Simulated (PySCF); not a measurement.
Someone meant to run CASSCF(5,4)/cc-pVDZ in PySCF on C3H3 (SMILES [CH]=C=C), doublet, at a GFN2-xTB geometry.

PySCF was given this input:
```python
from pyscf import gto, scf, mcscf
import numpy

mol = gto.M(
    atom='''
C     0.00140388   -0.01899720    0.10918779
C     0.01684836   -0.22799011    1.31038999
C    -0.01571971    0.21271738   -1.22260886
H     0.03012627   -0.40766541    2.34308704
H     0.89984787    0.24626573   -1.78481618
H    -0.94516933    0.36701923   -1.74008438
''',
    basis='cc-pvdz',
    spin=1,
    verbose=4,
)

mf = scf.ROHF(mol)
mf.kernel()
mc = mcscf.CASSCF(mf, 4, 6)
mc.fix_spin_(ss=0.75)
mc.kernel()
occ = numpy.linalg.eigvalsh(mc.fcisolver.make_rdm1(mc.ci, mc.ncas, mc.nelecas))[::-1]
ss = mc.fcisolver.spin_square(mc.ci, mc.ncas, mc.nelecas)[0]
print('natural occupations', occ.round(4), ' <S^2>', round(ss, 4))
```

Output, abridged:

```
diis_damp = 0
SCF conv_tol = 1e-09
SCF conv_tol_grad = None
SCF max_cycles = 50
direct_scf = True
direct_scf_tol = 1e-13
num. doubly occ = 10  num. singly occ = 1
Set gradient conv threshold to 3.16228e-05
init E= -115.751558293348
  HOMO = -0.12340252190329  LUMO = 0.0971695946331295  gap/eV = 6.00207
cycle= 1 E= -115.205967541479  delta_E= 0.546  |g|= 0.281  |ddm|= 1.78
  HOMO = -0.148375469863719  LUMO = 0.174198758548363  gap/eV = 8.77769
cycle= 2 E= -115.236514480039  delta_E= -0.0305  |g|= 0.0874  |ddm|= 0.297
  HOMO = -0.113852672881822  LUMO = 0.189446521890634  gap/eV = 8.25319
cycle= 3 E= -115.239533829091  delta_E= -0.00302  |g|= 0.0615  |ddm|= 0.14
  HOMO = -0.122349404547868  LUMO = 0.191727623511079  gap/eV = 8.54647
cycle= 4 E= -115.241174336472  delta_E= -0.00164  |g|= 0.0163  |ddm|= 0.0649
  HOMO = -0.123262612261658  LUMO = 0.190783168840293  gap/eV = 8.54562
cycle= 5 E= -115.241680400391  delta_E= -0.000506  |g|= 0.0122  |ddm|= 0.0248
  HOMO = -0.12383676498876  LUMO = 0.190518902699842  gap/eV = 8.55405
cycle= 6 E= -115.242194170641  delta_E= -0.000514  |g|= 0.00812  |ddm|= 0.0354
  HOMO = -0.123982037096609  LUMO = 0.191431876751561  gap/eV = 8.58285
cycle= 7 E= -115.24254154887  delta_E= -0.000347  |g|= 0.00282  |ddm|= 0.0514
  HOMO = -0.124688689616029  LUMO = 0.191066104994488  gap/eV = 8.59213
cycle= 8 E= -115.242549931341  delta_E= -8.38e-06  |g|= 0.00112  |ddm|= 0.00421
  HOMO = -0.124714087109663  LUMO = 0.19110946924044  gap/eV = 8.59400
cycle= 9 E= -115.242551729802  delta_E= -1.8e-06  |g|= 0.000638  |ddm|= 0.00207
  HOMO = -0.124852788296965  LUMO = 0.191132191650054  gap/eV = 8.59839
cycle= 10 E= -115.242552806152  delta_E= -1.08e-06  |g|= 0.000244  |ddm|= 0.00342
  HOMO = -0.124899600555532  LUMO = 0.191132559308089  gap/eV = 8.59967
cycle= 11 E= -115.24255295294  delta_E= -1.47e-07  |g|= 9.64e-05  |ddm|= 0.00171
  HOMO = -0.124900047553649  LUMO = 0.191137978520255  gap/eV = 8.59983
cycle= 12 E= -115.242552990494  delta_E= -3.76e-08  |g|= 1.2e-05  |ddm|= 0.000551
  HOMO = -0.124902848209613  LUMO = 0.191138235244882  gap/eV = 8.59992
cycle= 13 E= -115.242552990592  delta_E= -9.75e-11  |g|= 1.17e-06  |ddm|= 2.15e-05
  HOMO = -0.124902783547315  LUMO = 0.191138343668606  gap/eV = 8.59992
Extra cycle  E= -115.242552990594  delta_E= -1.76e-12  |g|= 5.09e-07  |ddm|= 2.6e-06
converged SCF energy = -115.242552990594
Traceback (most recent call last):
  File "input.py", line 22, in <module>
  File "site-packages/pyscf/mcscf/mc1step.py", line 870, in kernel
  File "site-packages/pyscf/mcscf/casci.py", line 875, in check_sanity
  File "site-packages/pyscf/mcscf/casci.py", line 825, in ncore
AssertionError
```

Problem. Find the mistake and give the fix.

Solution. The active electrons leave an odd number for the core. The run stops with an error: `AssertionError`. Mend: 5 active electrons.
```diff
 mf.kernel()
-mc = mcscf.CASSCF(mf, 4, 6)
+mc = mcscf.CASSCF(mf, 4, 5)
 mc.fix_spin_(ss=0.75)
```
The mended run converges to -115.27057 Eh.
